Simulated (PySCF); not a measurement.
Atom-mapped SMILES (the numbers label the heavy atoms): `[CH2:1]=[CH:2][SiH2:3][C:4](=[O:5])[OH:6]`. Hydrogens are named by the atom that carries them. Ha(C1) is cis to Si3; Hb(C1) is trans to Si3.

Geometry: PBE0-D3(BJ)/def2-SVP; GIAO shifts from PySCF 2.14.0 with density-fitted response routines, gas phase, non-relativistic, averaged over equivalent atoms.

At PBE0/cc-pVDZ (118 basis functions, 9.2 s wall time on 1 thread of an Arm Neoverse V1, shared host):
```json
{"atoms": "C4", "δ (ppm)": "174.2"}
{"atoms": "C1", "δ (ppm)": "138.9"}
{"atoms": "C2", "δ (ppm)": "129.3"}
{"atoms": "Si3", "δ (ppm)": "-51.6"}
{"atoms": "O5", "δ (ppm)": "482.0"}
{"atoms": "O6", "δ (ppm)": "222.9"}
{"atoms": "H(C2)", "δ (ppm)": "6.51"}
{"atoms": "Hb(C1)", "δ (ppm)": "6.44"}
{"atoms": "Ha(C1)", "δ (ppm)": "6.27"}
{"atoms": "H(O6)", "δ (ppm)": "5.57"}
{"atoms": "H(Si3)", "δ (ppm)": "4.52"}
```

References, each an isolated molecule treated in the same way: TMS for 13C (σref 196.75), 29Si (σref 418.61), 1H (σref 31.29); 17O (σref 343.34) vs H2O.

Estimate the result of repeating the calculation with OPBE/pcSseg-1.

## Answers


```tsv
atoms	δ at OPBE/pcSseg-1	change
C4	170.6	-3.6
C1	139.7	+0.8
C2	129.9	+0.6
Si3	-57.4	-5.8
O5	488.6	+6.6
O6	243.2	+20.3
H(C2)	6.58	+0.07
Hb(C1)	6.56	+0.12
Ha(C1)	6.32	+0.05
H(O6)	6.18	+0.61
H(Si3)	4.67	+0.15
```

δ = σ(ref) − σ, references computed at the same level: TMS for 13C (σ = 185.13 ppm) and 29Si (σ = 360.29 ppm) and 1H (σ = 31.23 ppm); 17O (σ = 332.03 ppm) against H2O.

The largest change is at O6 (acid hydroxyl oxygen). Cost: 139 basis functions, 17 s wall time on 1 thread of an Arm Neoverse V1, shared host. The order of the carbon signals is the same at both levels.

The C=O carbon of an acid or of an amide with N–H lies up to 10 ppm further downfield in solution, through hydrogen bonding that the calculation lacks. Unscaled 17O shifts of doubly bonded oxygen tend to come out too high, by tens of ppm or more. Experimental scales use liquid or dissolved standards, which lie at an offset from isolated H2O (liquid H2O: subtract about 36 ppm).
